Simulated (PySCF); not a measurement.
Isomers of C8H12NP, mass 153.071 u with the commonest isotopes. Theory: PBE0/pcSseg-1 in PySCF (dipole) on a GFN2-xTB geometry, gas phase. One conformer each, none proved a minimum here; rigid rotors.

Question: Order these by rotational constant C, smallest first.
A. `[CH3:1][CH2:2][CH2:3][PH:4][c:5]1[cH:6][cH:7][cH:8][n:9][cH:10]1` with C1–C2–C3–P4 63°, C2–C3–P4–C5 166°, C3–P4–C5–C6 82°
B. `[CH3:1][CH2:2][c:3]1[cH:4][n:5]([CH:6]2[CH2:7][CH2:8]2)[cH:9][p:10]1` with C1–C2–C3–C4 99°, C4–N5–C6–C7 -127°
C. `[CH:1]#[C:2][CH2:3][P:4]1(=[N:5][CH3:6])[CH2:7][CH:8]=[CH:9][CH2:10]1` with C2–C3–P4–N5 170°, C3–P4–C7–C8 97°, P4–C7–C8–C9 8°, C8–C9–C10–P4 -7°, C3–P4–C10–C9 -94°
D. `[CH3:1][CH2:2][P:3]([CH3:4])[c:5]1[cH:6][cH:7][cH:8][cH:9][n:10]1` with C1–C2–P3–C4 173°, C2–P3–C5–C6 -130°
E. `[CH3:1][c:2]1[cH:3][p:4][c:5]([CH3:6])[n:7]1[CH:8]1[CH2:9][CH2:10]1` with C5–N7–C8–C9 -131°
F. `Cc1cccpc1N(C)C`
G. `CC1=C(N(C)C)C=CP=C1`
H. `CC(C)(C)c1nccpc1`

Answer: A (507.0 MHz), B (588.7 MHz), G (650.2 MHz), H (681.6 MHz), E (705.7 MHz), F (721.6 MHz), D (742.8 MHz), C (778.0 MHz).

Question: Order these by rotational constant A, smallest first.
A. `Cc1cpccc1N(C)C`
B. `[CH3:1][CH2:2][CH2:3][PH:4][c:5]1[cH:6][cH:7][cH:8][n:9][cH:10]1` with C1–C2–C3–P4 63°, C2–C3–P4–C5 166°, C3–P4–C5–C6 82°
C. `CC(C)(C)c1cpccn1`
D. `[CH3:1][c:2]1[cH:3][p:4][c:5]([CH3:6])[n:7]1[CH:8]1[CH2:9][CH2:10]1` with C5–N7–C8–C9 -131°
E. `[CH3:1][CH2:2][P:3]([CH3:4])[c:5]1[cH:6][cH:7][cH:8][cH:9][n:10]1` with C1–C2–P3–C4 173°, C2–P3–C5–C6 -130°
F. `[CH3:1][CH2:2][c:3]1[cH:4][n:5]([CH:6]2[CH2:7][CH2:8]2)[cH:9][p:10]1` with C1–C2–C3–C4 99°, C4–N5–C6–C7 -127°

Answer: D (1711 MHz), E (1895 MHz), A (2037 MHz), C (2207 MHz), F (2253 MHz), B (3255 MHz).

Question: Order these by radius of gyration √(Σ m r²/M), largest first.
A. `[CH3:1][c:2]1[cH:3][p:4][c:5]([CH3:6])[n:7]1[CH:8]1[CH2:9][CH2:10]1` with C5–N7–C8–C9 -131°
B. `[CH3:1][CH2:2][CH2:3][PH:4][c:5]1[cH:6][cH:7][cH:8][n:9][cH:10]1` with C1–C2–C3–P4 63°, C2–C3–P4–C5 166°, C3–P4–C5–C6 82°
C. `c1c(c(ccp1)N(C)C)C`
D. `[CH3:1][CH2:2][c:3]1[cH:4][n:5]([CH:6]2[CH2:7][CH2:8]2)[cH:9][p:10]1` with C1–C2–C3–C4 99°, C4–N5–C6–C7 -127°
E. `[CH3:1][CH2:2][P:3]([CH3:4])[c:5]1[cH:6][cH:7][cH:8][cH:9][n:10]1` with C1–C2–P3–C4 173°, C2–P3–C5–C6 -130°

Answer: B (2.622 Å), D (2.425 Å), C (2.299 Å), E (2.270 Å), A (2.193 Å).

```
           SMILES  point group  Ia (u·Å²)  Ib (u·Å²)  Ic (u·Å²)      κ  μa (D)  μb (D)  μc (D)
     CCCPc1cccnc1           C1     155.25     952.50     996.72  -0.98    1.27    1.54    0.87
 Cc1cpc(C)n1C1CC1           C1     295.43     461.27     716.18  -0.22    4.26    0.14    0.53
 CCc1cn(C2CC2)cp1           C1     224.31     717.58     858.40  -0.86    3.16    2.03    0.36
   CCP(C)c1ccccn1           C1     266.68     630.81     680.34  -0.90    1.97    0.40    0.07
 CC(C)(C)c1cpccn1           Cs     228.97     623.17     741.43  -0.83    0.08    0.40    0.00
   Cc1cpccc1N(C)C           C1     248.04     592.29     777.29  -0.71    3.18    0.09    0.25
C#CCP1(=NC)CC=CC1           C1     296.46     516.19     649.57  -0.57    2.04    0.35    1.03
   Cc1cccpc1N(C)C           C1     298.67     462.47     700.41  -0.24    0.80    1.49    0.36
```

Run times: 8 timed runs behind this (PBE0/pcSseg-1 NMR shielding; inputs of 22 atoms) took 52 s to 2.1 min of wall time each (median 65 s), on one thread of various Arm Neoverse processors (where recorded). Some hosts were shared, so the times are rough.
